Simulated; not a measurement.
`O=C=[N][Ge]([Cl])([Cl])[Cl]` + H₂ → `O=C=[N][GeH]([Cl])[Cl]` + HCl  (hydrogenolysis of a Ge–Cl bond)

Computed with an electronic-structure code on PBE0-D4/def2-TZVP structures; ΔE is electronic, products minus reactants. CBS: MP2 limit from def2 TZ/QZ plus the TZ coupled-cluster correction, frozen cores. This one scheme is used for every species. DFT in def2-TZVPP. B3LYP here is the variant with VWN-RPA as its local correlation; programs differ in this. For Ge outer-core shells are correlated without core-valence functions, which leaves a few kJ/mol of doubt a bond. Scalar relativity is left out up to krypton. Each species was taken in one conformer, which may not be the lowest.

`O=C=[N][Ge]([Cl])([Cl])[Cl]`:

Cartesian coordinates in Å:
```
O -2.899 -0.684 0.109
C -1.819 -0.446 -0.234
N -0.721 -0.209 -0.676
Ge 0.890 0.213 0.011
Cl 1.644 -1.416 1.136
Cl 0.727 1.916 1.261
Cl 2.177 0.626 -1.607
```

H₂:

Cartesian coordinates in Å:
```
H 0.363 0.052 0.067
H -0.363 -0.052 -0.067
```

`O=C=[N][GeH]([Cl])[Cl]`:

Cartesian coordinates in Å:
```
O 0.028 2.923 -0.038
C -0.097 1.809 -0.333
N -0.256 0.677 -0.719
Ge -0.030 -0.987 -0.042
Cl 2.013 -1.230 0.511
Cl -1.225 -1.181 1.711
H -0.434 -2.011 -1.090
```

HCl:

Z-matrix (Å, degrees):
```
Cl
H 1 1.279
```

Q: Is it downhill or uphill in electronic energy at CCSD(T)/CBS, and by how much? (Estimate.)

A: Computed: Uphill: ΔE = +0.42 eV.

Q: What do these levels give: revPBE-D4, r2SCAN0-D4, BLYP, r2SCAN, B3LYP, r2SCANh, BHLYP, LC-ωPBE, HF/def2-TZVPP, SCS-MP2/def2-TZVPP, HF/CBS(def2), CCSD/CBS(def2)? (Best estimate.)

A: Computed: revPBE-D4 0.51, r2SCAN0-D4 0.46, BLYP 0.34, r2SCAN 0.47, B3LYP 0.33, r2SCANh 0.45, BHLYP 0.33, LC-ωPBE 0.34, HF/def2-TZVPP 0.29, SCS-MP2/def2-TZVPP 0.46, HF/CBS(def2) 0.28, CCSD/CBS(def2) 0.37 eV.

Largest T1 diagnostic among the species: 0.013.

At CCSD(T), def2-SVP lies −0.06 eV from the extrapolated value and def2-TZVPP −0.00 eV. Leaving LDA and LC-ωPBE aside and taking each functional with its dispersion term where it has one, the values, not all of them listed here, spread over 0.12 eV, from CAM-B3LYP-D4 to revPBE-D4. From r2SCAN to r2SCAN0 (25 % exact exchange), in def2-TZVPP and without D4, ΔE moves by −0.03 eV.

Wall-clock times of runs on species here (2 to 7 atoms): revPBE-D4/def2-TZVPP single point (4 runs), 0.1 to 3.1 s each on 2 to 4 threads; PBE0-D4/def2-TZVPP single point (4 runs), 0.05 to 7 s each on 2 to 4 threads; B3LYP-D4/def2-TZVPP single point (4 runs), 0.1 to 9.5 s each on 2 to 4 threads; LC-wPBE/def2-TZVPP single point (2 runs), 2.3 to 4.1 s each on 4 threads; PBE0-D4/def2-TZVP relaxation (4 runs), 0.15 to 52 s each on 2 to 4 threads; CCSD(T)/def2-TZVPP single point (4 runs), 0.1 s to 8.4 min each on 2 to 4 threads. They ran on AMD EPYC 7B13 or Arm Neoverse V2 (where recorded). Some hosts were shared, so the times are rough. The program was a development build.
